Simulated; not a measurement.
Basis-set extrapolation for `C[C@@]12CCC[C@@H]1C2` (PBE0-D4/def2-TZVP geometry, frozen core). Multiplicity 1, RHF reference.

|  | def2-TZVPP | def2-QZVPP |
| --- | --- | --- |
| HF | -272.134888 | -272.147080 |
| MP2 correlation | -1.193058 | -1.266079 |
| CCSD(T) correlation | -1.304539 | not run |

Energies in hartree. Use E(X) = E(∞) + A·exp(−7.88·√X) for Hartree–Fock and E(X) = E(∞) + B·X^(−2.97) for correlation, with X = 3 and 4, and add CCSD(T) minus MP2 of the smaller set to the MP2 limit.

Question: What is the CCSD(T) energy at the basis-set limit?

Answer: HF limit: -272.147080 + (-0.012192) × 0.13774 = -272.14876. MP2 limit: -1.266079 + (-0.073021) × 0.74074 = -1.32017. Higher-order term: -1.304539 − (-1.193058) = -0.11148. Total: -273.58041 hartree, 88.5 kcal/mol below CCSD(T)/def2-TZVPP.

Wall-clock time of a run on this molecule: CCSD(T)/def2-TZVPP single point, 17 s. It ran on one NVIDIA H100 GPU, with 2 threads of AMD EPYC 7R13. Shared host and GPU; development build.
